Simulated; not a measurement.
Reactions of Cl₂H₄O₂Si₂, SMILES `O[Si](Cl)(Cl)O[SiH3]`.

Computed with an electronic-structure code on PBE0-D4/def2-TZVP structures; ΔE is electronic, products minus reactants. CCSD(T)/CBS is the MP2 limit (def2-TZVPP, def2-QZVPP) plus CCSD(T) − MP2 in def2-TZVPP, frozen cores. This one scheme is used for every species. Functionals use def2-TZVPP. def2 core potentials past Kr. For Ge, In outer-core shells are correlated without core-valence functions, which leaves a few kJ/mol of doubt a bond. Scalar relativity is left out up to krypton. One conformer a species, not always the lowest.

| reaction | CCSD(T)/CBS(def2) (kcal/mol) |
| --- | --- |
| `O[Si](Cl)(Cl)O[SiH3]` + `OB(S)S` → `[SiH3]OB(S)S` + `O[Si](O)(Cl)Cl` | 4.0 |
| `O[Si](Cl)(Cl)O[SiH3]` + `[OH][In]([SH])[Cl]` → `[SiH3][O][In]([SH])[Cl]` + `O[Si](O)(Cl)Cl` | ? |
| `O[Si](Cl)(Cl)O[SiH3]` + `CNB[SiH3]` → `CN([SiH3])B[SiH3]` + `O[Si](O)(Cl)Cl` | ? |
| `O[Si](Cl)(Cl)O[SiH3]` + `C=C=CN` → `C=C=C(N)[SiH3]` + `O[Si](O)(Cl)Cl` | 23.9 |
| `O[Si](Cl)(Cl)O[SiH3]` + `[NH2][Ge][OH]` → `[NH2][Ge][O][SiH3]` + `O[Si](O)(Cl)Cl` | 0.0 |
| `O[Si](Cl)(Cl)O[SiH3]` + `NC(N)N` → `NC(N)(N)[SiH3]` + `O[Si](O)(Cl)Cl` | 33.2 |

Problem. Fill in the missing values. (Best estimate.)

Solution. The calculation gave: `O[Si](Cl)(Cl)O[SiH3]` + `[OH][In]([SH])[Cl]` → `[SiH3][O][In]([SH])[Cl]` + `O[Si](O)(Cl)Cl`: +1.1 kcal/mol; `O[Si](Cl)(Cl)O[SiH3]` + `CNB[SiH3]` → `CN([SiH3])B[SiH3]` + `O[Si](O)(Cl)Cl`: +18.4 kcal/mol.

Largest T1 diagnostic: 0.015, for `[OH][In]([SH])[Cl]`.

Wall-clock times of runs on species here (6 to 15 atoms): PBE0-D4/def2-TZVPP single point (14 runs), 1.1 to 7.5 s each on 2 to 4 threads, plus one NVIDIA H100 GPU for one of the runs; PBE0-D4/def2-TZVP vibrational analysis (7 runs), 29 s to 3.5 min each on 2 to 4 threads. They ran on various AMD EPYC, Arm Neoverse and Intel Xeon processors. The hosts and some GPUs were shared, so the times are rough. The program was a development build.
